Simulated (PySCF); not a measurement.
# A single-point calculation

Hg(NC)2 (singlet). PySCF 2.14.0, RKS B3LYP, Hg def2-SVP with ECP60, N def2-SVP, C def2-SVP; non-relativistic Hamiltonian with scalar-relativistic core potentials where named; density fitting; no spin-orbit coupling. Purpose: singlet excitations, Tamm-Dancoff B3LYP.

```python
mol = gto.M(atom='''
Hg     0.00000    -0.00000     0.00000
N     -0.00000    -0.00000     1.97094
C      0.00000    -0.00000     3.15193
N      0.00000     0.00000    -1.97094
C     -0.00000     0.00000    -3.15193''',
    basis={'Hg': 'def2-SVP', 'N': 'def2-SVP', 'C': 'def2-SVP'},
    ecp={'Hg': 'def2-SVP'},
    charge=0, spin=0)
mf = dft.RKS(mol, xc='B3LYP')
mf.grids.atom_grid = (50, 194)
mf = mf.density_fit()  # fitting sets: Hg def2-universal-JKFIT, N def2-universal-JKFIT, C def2-universal-JKFIT
mf.conv_tol = 1e-08; mf.max_cycle = 55
mf.kernel(dm0)  # dm0: converged density of the relaxed state
td = mf.TDA(); td.nstates = 8; td.kernel()
```

Run from Python with OMP_NUM_THREADS=2; the lines above give its settings. Where DIIS fails, smearing, a level shift and second-order steps follow.
It took 10 s on 2 threads of Arm Neoverse V2 (shared host), from an already converged density.

Task: Where do the frontier levels lie, over both spins?

Result: HOMO -8.47 eV, LUMO -1.98 eV. 

Task: What are the Mulliken charges and spins?

Result: 
```json
{"atom": "Hg1", "charge (e)": "0.730", "spin (e)": "0.000"}
{"atom": "N2", "charge (e)": "-0.199", "spin (e)": "0.000"}
{"atom": "C3", "charge (e)": "-0.166", "spin (e)": "0.000"}
{"atom": "N4", "charge (e)": "-0.199", "spin (e)": "0.000"}
{"atom": "C5", "charge (e)": "-0.166", "spin (e)": "0.000"}
```

Task: Which singlet excitations follow (Tamm-Dancoff, 8 states)?

Result: 
| state | eV | oscillator strength |
| --- | --- | --- |
| 1 | 5.83 | 0.1486 |
| 2 | 5.98 | 0.0000 |
| 3 | 5.98 | 0.0000 |
| 4 | 5.99 | 0.0000 |
| 5 | 6.30 | 0.0001 |
| 6 | 6.30 | 0.0001 |
| 7 | 6.68 | 0.0000 |
| 8 | 6.68 | 0.0000 |
Functionals without range separation put charge-transfer states too low; the basis has no diffuse functions.

The geometry was relaxed with B3LYP (Hg def2-SVP with ECP60, N def2-SVP, C def2-SVP).
